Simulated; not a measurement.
The numbers below are computed, except where a source is named.
The lawrencium ion Lr3+, configuration [Rn] 5f14. Code: a radial shooting solver on a logarithmic mesh with Libxc functionals. Model: Dirac Kohn-Sham, PBE, spin-unpolarised, spherical densities, finite nucleus; Fermi nuclear charge, rms radius 5.95 fm (estimated from 0.836 A^(1/3) + 0.57 fm).

Unscreened Slater integrals over Kohn-Sham orbitals (hartree). Large and small components are both included.

| integral | value |
|---|---|
| F0(5f7/2,5f7/2) | 0.91102 |
| F2(5f7/2,5f7/2) | 0.45034 |
| F4(5f7/2,5f7/2) | 0.29405 |
| F6(5f7/2,5f7/2) | 0.21601 |
| F0(5f7/2,5f5/2) | 0.92521 |
| F2(5f7/2,5f5/2) | 0.45776 |
| F4(5f7/2,5f5/2) | 0.29913 |
| G2(5f7/2,5f5/2) | 0.45684 |
| G4(5f7/2,5f5/2) | 0.29864 |
| G6(5f7/2,5f5/2) | 0.21951 |
| F0(5f7/2,6p3/2) | 0.66937 |
| F2(5f7/2,6p3/2) | 0.27617 |
| G2(5f7/2,6p3/2) | 0.16266 |
| G4(5f7/2,6p3/2) | 0.12207 |
| F0(5f7/2,6p1/2) | 0.76664 |
| G4(5f7/2,6p1/2) | 0.18333 |
| F0(5f5/2,5f5/2) | 0.94005 |
| F2(5f5/2,5f5/2) | 0.46597 |
| F4(5f5/2,5f5/2) | 0.30486 |
| F0(5f5/2,6p3/2) | 0.67433 |
| F2(5f5/2,6p3/2) | 0.27222 |
| G2(5f5/2,6p3/2) | 0.15333 |
| G4(5f5/2,6p3/2) | 0.11614 |
| F0(5f5/2,6p1/2) | 0.77425 |
| G2(5f5/2,6p1/2) | 0.24324 |
| F0(6p3/2,6p3/2) | 0.57754 |
| F2(6p3/2,6p3/2) | 0.31619 |
| F0(6p3/2,6p1/2) | 0.62544 |
| G2(6p3/2,6p1/2) | 0.30725 |
| F0(6p1/2,6p1/2) | 0.69448 |

Run time: the calculation behind this needed 0.24 s of wall time on one thread (processor not recorded).
